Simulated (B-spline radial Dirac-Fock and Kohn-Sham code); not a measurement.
**Binding energies of At⁶⁹⁺**

System: At⁶⁹⁺, configuration 1s2 2s2 2p6 3s2 3p4; nuclear rms radius 5.5391 fm (A = 210).

Input file task.json (cfg lists n, l and occupation; rrms is the nuclear radius in fm):

```json
{"items": [{
  "Z": 85,
  "q": 69,
  "cfg": [[1, 0, 2], [2, 0, 2], [2, 1, 6], [3, 0, 2], [3, 1, 4]],
  "A": 210,
  "rrms": 5.5391,
  "do": ["binding"]
}]}
```

Run with: `python xray_run.py task.json out`

The computed values come from an atomic code on a B-spline grid: relaxed Dirac-Fock hole states (ΔSCF) with Breit and QED corrections and a finite nucleus. Correlation and solid-state effects are left out. Energies are counted from the vacuum level. Subshells whose hole state is unreliable or did not converge are left out.

All terms are in eV, carry their sign (relaxation lowers the binding energy) and add up to the binding energy; ⟨r⟩ is the mean radius of the orbital in the initial state.

```
subshell  −ε (Koopmans)  relaxation    Gaunt  retardation      QED  binding energy  ⟨r⟩ (bohr)
       K       102348.3      -35.19  -400.65        37.07  -194.11        101755.4       0.015
      L1        23347.7       -7.17   -46.57         3.27   -31.38         23265.9       0.063
      L2        22698.6       -9.79   -76.45         6.61    -1.64         22617.3       0.051
      M1         9285.5       -0.83   -11.74         1.21    -8.54          9265.6       0.154
    M2,3         8576.0       -0.89   -14.73         2.92    -1.18          8562.1       0.158
```

For the deepest level, K (1s), the Breit terms make up -0.357 % of the binding energy, QED -0.191 % and orbital relaxation -0.035 %.

Going to the tabulated ground configuration of the next ion removes an electron from M2,3 (3p), computed at 8562.1 eV. NIST lists 8330 ± 50 eV as the ionisation energy of this species (theoretical), -232.07 eV from the computed value. Where a p, d or f shell is open in either ion the computed value averages over both j values and all terms, while the table refers to the lowest levels; that difference holds spin-orbit splitting (largest in heavy or highly charged ions), term energies where several electrons share open shells, and correlation, and it can reach 10 % or more.
